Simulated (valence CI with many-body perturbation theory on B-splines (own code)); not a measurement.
Hs²⁵⁺: one-electron terms

Method: configuration interaction combined with many-body perturbation theory (CI+MBPT): five valence electrons over a frozen Dirac-Fock core [Xe] 4f14 5d10, a basis of 7 s, 7 p, 7 d, 7 f, 4 g, 2 h functions for each j, with the one-electron correlation potential Σ1, the two-electron term Σ2, the three-electron term Σ3, Breit, model QED; selected CI, second order for the rest, scaled by the run's own slope (own B-spline code, finite nucleus).

No measured spectrum was set against this ion. As an estimate, terms of the open shell hold to a few per cent of their energy, and close levels can change places; configurations with another count of f electrons can be misplaced by thousands of cm⁻¹. Among the levels kept, up to 1100 cm⁻¹ of a level comes from second order outside the variational space, and about a tenth of that is noise between levels of different J, which matters for small intervals. The start configuration was taken from a lighter ion of the sequence.

These are the spectroscopic orbitals of the CI (the correlating ones are not listed), shaped by the core and the other valence electrons. h is the expectation value of the core's Dirac-Fock operator, without the valence repulsion; Σ1 is computed up to l = 3 at one energy for each symmetry, that of its lowest orbital but kept below the first core excitation, so for empty shells it is not the orbital's own correlation shift; Breit and QED include the response of the core.

| Orbital | h (hartree) | Σ1 (cm⁻¹) | Breit (cm⁻¹) | QED (cm⁻¹) | ⟨r⟩ (bohr) |
| --- | --- | --- | --- | --- | --- |
| 6s1/2 | -27.467 | -26223 | 5303 | 4400 | 0.8731 |
| 7s1/2 | -17.385 | -8554 | 2648 | 2163 | 1.381 |
| 8s1/2 | -12.048 | -4053 | 1436 | 1190 | 2.012 |
| 6p1/2 | -25.764 | -26958 | 8138 | 762 | 0.9024 |
| 7p1/2 | -16.488 | -8697 | 4004 | 372 | 1.434 |
| 8p1/2 | -11.523 | -4217 | 2204 | 212 | 2.079 |
| 6p3/2 | -23.235 | -22248 | 3062 | 784 | 1.009 |
| 7p3/2 | -15.209 | -7891 | 1613 | 412 | 1.560 |
| 8p3/2 | -10.775 | -3943 | 1137 | 241 | 2.228 |
| 6d3/2 | -20.675 | -16592 | 2281 | -201 | 1.081 |
| 7d3/2 | -13.81 | -6745 | 1249 | -105 | 1.668 |
| 8d3/2 | -9.9271 | -3606 | 761 | -62.9 | 2.368 |
| 6d5/2 | -20.243 | -15038 | 1360 | -51.3 | 1.108 |
| 7d5/2 | -13.579 | -6288 | 759 | -25.4 | 1.698 |
| 8d5/2 | -9.7873 | -3401 | 483 | -14.7 | 2.404 |
| 5f5/2 | -27.885 | -24096 | 728 | -707 | 0.6578 |
| 6f5/2 | -17.137 | -10808 | 475 | -247 | 1.216 |
| 5f7/2 | -27.63 | -22830 | -530 | -515 | 0.6670 |
| 6f7/2 | -17.019 | -10665 | -12.8 | -174 | 1.226 |
| 5g7/2 | -20.586 |  | -1069 | -281 | 0.7587 |
| 5g9/2 | -20.561 |  | -1473 | -243 | 0.7617 |

Among the shells of the start configuration 5f3 6s2, Σ1 is largest in size for 6s1/2, where it is 0.43 % of h.

Lowest root of each symmetry, sizes in configuration state functions:

```
   J  Parity  Roots  Reference  Variational  Second order  Change by selected CI (cm⁻¹)  Change by second order (cm⁻¹)
 1/2    even      9         44        31987       1098138                        -11417                            -68
 3/2    even     16         82        31068       2082046                        -13175                           -257
 5/2    even     21        106        29519       2588742                        -13281                           -492
 7/2    even     22        113        28985       2835107                        -10556                           -485
 9/2    even     23        107        28963       3193775                        -11579                           -551
11/2    even     19         87        29078       2821030                        -10229                           -417
13/2    even     16         64        29692       2532667                        -10441                           -418
15/2    even     12         43        30837       2137116                        -11002                           -297
17/2    even      8         25        30779       1794272                        -11703                           -184
19/2    even      4         10        30591       1197728                        -11635                            -61
21/2    even      2          3        24633        788580                        -12105                            -32
 1/2     odd      5         56        32000       1137390                        -20225                           -100
 3/2     odd     11        105        31970       2392395                        -19231                           -253
 5/2     odd     13        133        31981       3228626                        -19715                           -383
 7/2     odd     12        144        31983       3528534                        -18221                           -494
 9/2     odd     13        139        31999       3808717                        -17323                           -410
11/2     odd     10        120        31993       3789201                        -16943                           -470
13/2     odd      6         89        31457       3028002                        -17473                           -365
15/2     odd      7         64        31793       2671752                        -17864                           -312
17/2     odd      3         37        29442       1698434                        -18559                           -149
19/2     odd      2         20        23889        849028                         -9457                            -33
21/2     odd      1          9        14590        506402                         -9352                            -28
```

Cost: the calculation behind this needed 29 min of wall time on one thread of Intel Xeon at 2.3 GHz. The host was shared with other jobs.
